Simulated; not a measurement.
Reactions of `C[N](C)[SnH2][OH]`.

Gas-phase electronic energies from the program, PBE0-D4/def2-TZVP geometries. CBS: MP2 limit from def2 TZ/QZ plus the TZ coupled-cluster correction, frozen cores. This one scheme is used for every species, atoms too. DFT in def2-TZVPP. Open shells (•) are unrestricted, without spin–orbit coupling. Spin–orbit coupling would lower the free atoms: a little for C, O; strongly for Sn. Elements past krypton have def2 core potentials. For As, In, Se, Sn outer-core shells are correlated without core-valence functions, so the limit isn't a true one: a few kJ/mol of doubt a bond, and 10 to 20 or more in all where bonds break to atoms. Scalar relativity is left out up to krypton. Each species was taken in one conformer, which may not be the lowest. Close contacts that the SMILES don't draw, and that count in the energies: O···B 1.75 Å in `BC(C)=O`.

| reaction | CCSD(T)/CBS(def2) (kJ/mol) |
| --- | --- |
| `C[N](C)[SnH2][OH]` + `CC(=O)[SeH]` → `C[Se]C(C)=O` + `C[NH][SnH2][OH]` | -28 |
| `C[N](C)[SnH2][OH]` + `O[SiH3]` → `[OH][SnH2][O][SiH3]` + `CNC` | ? |
| `C[N](C)[SnH2][OH]` + `BN(C)C` → `C[N](C)[SnH2][N](C)C` + `BO` | 49 |
| `C[N](C)[SnH2][OH]` + `CBNC` → `C[NH][SnH2][OH]` + `CBN(C)C` | ? |
| `C[N](C)[SnH2][OH]` + `BC(C)=O` → `[BH2][SnH2][OH]` + `CC(=O)N(C)C` | -29 |
| `C[N](C)[SnH2][OH]` → 2 C• + 9 H• + N• + O• + Sn• | 4789 |
| `C[N](C)[SnH2][OH]` + CH₃NH₂ → `CNC` + `C[NH][SnH2][OH]` | -1 |
| `C[N](C)[SnH2][OH]` → `[OH][SnH3]` + `C=NC` | 118 |
| `C[N](C)[SnH2][OH]` + `[SeH][InH2]` → `[OH][SnH2][SeH]` + `C[N](C)[InH2]` | 12 |
| `C[N](C)[SnH2][OH]` + `[SiH3]N[AsH2]` → `CN([SiH3])[AsH2]` + `C[NH][SnH2][OH]` | ? |

Task: Fill in the missing values. (Best estimate.)

Result: the program gave: `C[N](C)[SnH2][OH]` + `O[SiH3]` → `[OH][SnH2][O][SiH3]` + `CNC`: -48.6 kJ/mol; `C[N](C)[SnH2][OH]` + `CBNC` → `C[NH][SnH2][OH]` + `CBN(C)C`: -2.2 kJ/mol; `C[N](C)[SnH2][OH]` + `[SiH3]N[AsH2]` → `CN([SiH3])[AsH2]` + `C[NH][SnH2][OH]`: +12.0 kJ/mol.

Largest T1 diagnostic: 0.017, for `BC(C)=O`.

Wall times of runs on species here (5 to 21 atoms): PBE0-D4/def2-TZVPP single point (23 runs), 0.65 to 11 s each on 2 to 4 threads, plus one NVIDIA H100 GPU for 3 of the runs; PBE0-D4/def2-TZVP vibrational analysis (18 runs), 13 s to 5.4 min each on 2 to 4 threads, plus one NVIDIA H100 GPU for 2 of the runs. They ran on various AMD EPYC and Arm Neoverse processors (where recorded). Some hosts and some GPUs were shared, so the times are rough. The program was a development build.
